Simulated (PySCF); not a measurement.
A side-by-side comparison of computed properties.

First species: C3H5BF3N.
Numbering: `[BH3-:1][N+:2]#[C:3][CH2:4][C:5]([F:6])([F:7])[F:8]` (hydrogens: H9, H10, H11 on B1; H12, H13 on C4)

Geometry (PBE0-D3(BJ)/def2-SVP, Å), atoms numbered from 1 in this order:
```
atom  x, y, z in Å
B1     2.5996    0.6972    0.8315
N2     1.2728    0.1279    0.3399
C3     0.2772   -0.3106   -0.0342
C4    -0.9656   -0.8810   -0.5135
C5    -2.1762    0.0030   -0.2395
F6    -3.2648   -0.5876   -0.7239
F7    -2.3437    0.1922    1.0634
F8    -2.0453    1.1886   -0.8222
H9     3.2989    0.8129   -0.1651
H10    2.3265    1.7713    1.3486
H11    3.0326   -0.1198    1.6323
H12   -0.8990   -1.0484   -1.5997
H13   -1.1338   -1.8556   -0.0295
```

Second species: C₄H₁₂BN.
SMILES: `CC(C)(C)BN`

Levels: PBE0/def2-SVPD for dipole moment, HOMO energy, LUMO energy, HOMO–LUMO gap, static isotropic polarisability and electronic spatial extent ⟨r²⟩ about the centre of nuclear charge; TDDFT PBE0/def2-SVPD for lowest singlet excitation; PBE0-D3(BJ)/def2-SVP for rotational constant A and rotational constant C. Geometries: PBE0-D3(BJ)/def2-SVP. Each structure is a single optimised conformer of the isolated species, non-relativistic unless stated; the electronic structure was computed with PySCF and density fitting.

The conformers computed, where there is a choice (atom-mapped SMILES and torsion angles):
- `[BH3-:1][N+:2]#[C:3][CH2:4][C:5]([F:6])([F:7])[F:8]`: C3–C4–C5–F6 179°
- `[CH3:1][C:2]([CH3:3])([CH3:4])[BH:5][NH2:6]`: C1–C2–B5–N6 0°, H–N6–B5–C2 180°, H–N6–B5–C2 0°

(1) Which of the two has the higher dipole moment, and by how much?

(2) Which of the two has the higher rotational constant C, and by how much?

(3) Which of the two has the higher LUMO energy, and by how much?

(4) Which of the two has the higher ⟨r²⟩, and by how much?

(5) Which has the higher S1 energy?

(6) Which of the two has the higher static isotropic polarisability, and by how much?

(7) Which of the two has the higher HOMO–LUMO gap, and by how much?

(8) Which of the two has the higher HOMO energy, and by how much?

Answers

(1) The first: 6.03 D against 1.59 D, a difference of 4.44 D.

(2) The second: 2.439 GHz against 0.964 GHz, a difference of 1.475 GHz.

(3) The second: 0.41 eV against -1.24 eV, a difference of 1.65 eV.

(4) The first: 1204 bohr² against 679 bohr², a difference of 525 bohr².

(5) The second: 6.77 eV against 5.31 eV, a difference of 1.46 eV.

(6) The second: 74.1 au against 69.7 au, a difference of 4.4 au.

(7) The second: 8.22 eV against 6.73 eV, a difference of 1.49 eV.

(8) The second: -7.81 eV against -7.97 eV, a difference of 0.16 eV.

On the first: The dipole equals about 20.1 × 10⁻³⁰ C·m (1 D = 3.33564 × 10⁻³⁰ C·m).

On the second: The polarisability is 10.98 Å³ as a volume (1 au = 0.148185 Å³), or 1.54 au for each of the 48 electrons. No computed singlet falls in the visible range (750 to 380 nm, 1.65 to 3.26 eV); S1 lies 3.51 eV above its blue end.

Wall time of the runs with 13 to 18 atoms in the input: PBE0-D3(BJ)/def2-SVP geometry optimisation (2 runs), 33 s to 2.8 min each; TDDFT PBE0/def2-SVPD (2 runs), 72 s to 2.6 min each. They ran on one thread (processor not recorded). This isn't a like-for-like benchmark.
